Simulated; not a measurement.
Md2+, configuration [Rn] 5f12 7s1 (not the ground configuration).

All-electron calculation, scalar-relativistic Kohn-Sham, r2SCAN, spin-polarised, spherical densities, finite nucleus; open shells are filled with parallel spins first (spin-orbit coupling, left out, can overturn this in heavy ions); meta-GGA in the generalised Kohn-Sham scheme; Fermi nuclear charge, rms radius 5.89 fm (estimated from 0.836 A^(1/3) + 0.57 fm). Program: a radial shooting solver on a logarithmic mesh with Libxc functionals.

Energy parts (eV):
part                       energy
total                  -969046.01
kinetic                1190751.80
electron-nucleus      -2498434.28
Hartree                 353881.88
exchange-correlation    -15245.40

Orbitals (lengths in bohr, moments of r in powers of bohr; <r^-3> diverges for s and p1/2; r(90%) holds 90 % of the orbital's charge):
orbital  occ.  eigenvalue (eV)      <r^2>  r(90%)   <1/r>  <r^-3>
1s up       1        -146386.3  0.0001988  0.0221   146.7       -
1s down     1        -146386.3  0.0001988  0.0221   146.7       -
2s up       1        -28461.04   0.002930  0.0777   34.68       -
2s down     1        -28461.03   0.002930  0.0777   34.68       -
2p up       3        -22769.49   0.002775  0.0779   27.27   71500
2p down     3        -22769.48   0.002775  0.0779   27.27   71500
3s up       1        -7425.792    0.01881   0.188   12.65       -
3s down     1        -7425.341    0.01880   0.188   12.66       -
3p up       3        -5874.587    0.02104   0.202   10.61   18040
3p down     3        -5874.102    0.02104   0.202   10.61   18040
3d up       5        -4715.646    0.01771   0.190   9.710    1816
3d down     5        -4715.271    0.01771   0.190   9.710    1816
4s up       1        -2014.223    0.08509   0.392   5.542       -
4s down     1        -2014.008    0.08510   0.392   5.541       -
4p up       3        -1508.248     0.1021   0.432   4.748    4986
4p down     3        -1508.117     0.1021   0.432   4.747    4984
4d up       5        -1064.356     0.1104   0.457   4.276   466.3
4d down     5        -1064.184     0.1104   0.457   4.276   466.2
4f up       7        -619.1392     0.1041   0.459   3.932   107.6
4f down     7        -618.7642     0.1041   0.459   3.932   107.5
5s up       1        -482.1859     0.3481   0.786   2.555       -
5s down     1        -481.0163     0.3473   0.785   2.559       -
5p up       3        -320.6330     0.4496   0.898   2.168    1278
5p down     3        -319.0380     0.4486   0.897   2.172    1283
5d up       5        -167.5924     0.6029    1.06   1.828   101.5
5d down     5        -165.7322     0.6024    1.06   1.831   101.9
5f up       7         -27.6875      1.290    1.63   1.288   13.01
5f down     5         -25.9433      1.310    1.65   1.282   12.91
6s up       1         -84.5850      1.659    1.73   1.094       -
6s down     1         -83.2745      1.674    1.74   1.087       -
6p up       3         -46.1919      2.650    2.22  0.8436   200.3
6p down     3         -45.3122      2.642    2.21  0.8410   197.7
7s up       1         -18.3109      10.49    4.37  0.4070       -
7s down     0         -16.1830      11.00    4.52  0.4048       -

The highest occupied level is 7s up at -18.311 eV. The electron density at the nucleus is 1.495e+07 e/bohr^3 (large components only). The density falls to 0.001 e/bohr^3 at r = 4.09 bohr.

Cost: the calculation behind this took 0.42 s (wall time) on one thread (processor not recorded).
